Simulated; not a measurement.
C₃H₁₀GeZn, SMILES `[CH3][Zn][CH2][CH2][GeH3]`, 15 atoms. Charge 0, multiplicity 1. For Zn the d shell is correlated and the shells below it are frozen. Correlated methods include outer-core shells of Ge, which these sets cover unevenly. Scalar relativity is left out up to krypton. Hardware: A = 2 threads of an AMD EPYC 7R13 on a shared host; B = 2 threads of an AMD EPYC 7R13 on a shared host and a share of an NVIDIA H100 80 GB. Correlated methods freeze the cores. Open-shell runs search over several starts.

Problem. How many basis functions does each run have, and how long does it take? RKS ωB97M-V/def2-QZVPP energy [B]; RHF-CCSD(T) with 3s3p of Cu, Zn/def2-TZVPP energy [B]; RKS HSE06 (plane-wave form)-D4/def2-TZVPP energy [B]; RKS PBE0-D4/def2-SVP energy [A]; RKS B3LYP-D4/def2-TZVPP energy and forces [B]; RHF-CCSD(T) with 3s3p of Cu, Zn/def2-SVP energy [B]; UHF-CCSD(T) with 3s3p of Cu, Zn/def2-TZVPP energy of the cation [B]; UKS B2PLYP (frozen core with 3s3p of Cu, Zn)/def2-TZVPP energy of the cation [B]; RKS PBE0-D4/def2-QZVPP energy [B]; UKS ωB97M-V/def2-TZVPP energy of the cation [B]; UHF-MP2 with 3s3p of Cu, Zn/def2-QZVPP energy of the cation [B]; RKS PBE0-D4/def2-TZVP relaxation (13 steps) [B]. (Best estimate.)

Solution. The calculation gave: Other jobs shared the machine, so times are rough.

| level | job | functions | wall time | peak host memory (GiB) |
| --- | --- | --- | --- | --- |
| RKS PBE0-D4/def2-SVP | energy [A] | 155 | 4.2 s | 0.49 |
| RHF-CCSD(T) with 3s3p of Cu, Zn/def2-SVP | energy [B] | 155 | 7.5 s | 0.78 |
| RKS PBE0-D4/def2-QZVPP | energy [B] | 660 | 8.5 s | 1.2 |
| RKS ωB97M-V/def2-QZVPP | energy [B] | 660 | 9.5 s | 1.3 |
| RKS B3LYP-D4/def2-TZVPP | energy and forces [B] | 345 | 9.5 s | 0.99 |
| RKS HSE06 (plane-wave form)-D4/def2-TZVPP | energy [B] | 345 | 11 s | 0.88 |
| UKS B2PLYP (frozen core with 3s3p of Cu, Zn)/def2-TZVPP | energy of the cation [B] | 345 | 13 s | 1.7 |
| UKS ωB97M-V/def2-TZVPP | energy of the cation [B] | 345 | 15 s | 1.2 |
| RHF-CCSD(T) with 3s3p of Cu, Zn/def2-TZVPP | energy [B] | 345 | 17 s | 0.85 |
| UHF-MP2 with 3s3p of Cu, Zn/def2-QZVPP | energy of the cation [B] | 660 | 17 s | 1.4 |
| RKS PBE0-D4/def2-TZVP | relaxation (13 steps) [B] | 249 | 27 s | 0.95 |
| UHF-CCSD(T) with 3s3p of Cu, Zn/def2-TZVPP | energy of the cation [B] | 345 | 110 s | 1.5 |

B3LYP here is the variant with VWN-RPA as its local correlation; programs differ in this.
